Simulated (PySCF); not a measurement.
## Radon: a sound run and one with changed settings

Sound run: Rn [Rn], Rn⁺ [Xe] 4f14 5d10 6s2 6p5. Calculation: PySCF 2.14, in def2-TZVP with the def2 core potential (60 electrons) (6s5p3d2f, 50 functions); scalar relativity through the core potential. In the sound run the correlated levels freeze 5s2 5p6 5d10 outside the core potential. The sound run starts from symmetry-adapted Hartree-Fock orbitals and uses a fine grid where one is needed.

Changed run: all electrons correlated in a basis built for the valence shell.

```json
{"species": "Rn", "method": "MP2", "sound run (hartree)": "-287.67144", "changed run (hartree)": "-288.18781", "converged": "yes"}
{"species": "Rn⁺", "method": "MP2", "sound run (hartree)": "-287.24900", "changed run (hartree)": "-287.75927", "converged": "yes"}
```

Ionisation energy of Rn:

| method | sound run (eV) | changed run (eV) |
| --- | --- | --- |
| UHF | 10.763 | 10.763 |
| MP2 | 11.495 | 11.661 |
| SCS-MP2 | 11.438 | 11.549 |

A valence basis has no tight correlating functions, so it recovers only part of the core correlation, and not evenly between atom and ion.

For comparison, NIST gives 10.748 eV between the lowest levels.

Time and hardware: 12 of the runs behind this (PySCF) took 0.02 to 0.98 s of wall time each (median 0.17 s), on one thread of AMD EPYC 9R45. The hosts were shared with other jobs, which can slow a run. Work shared with other runs, such as the integrals, isn't counted.
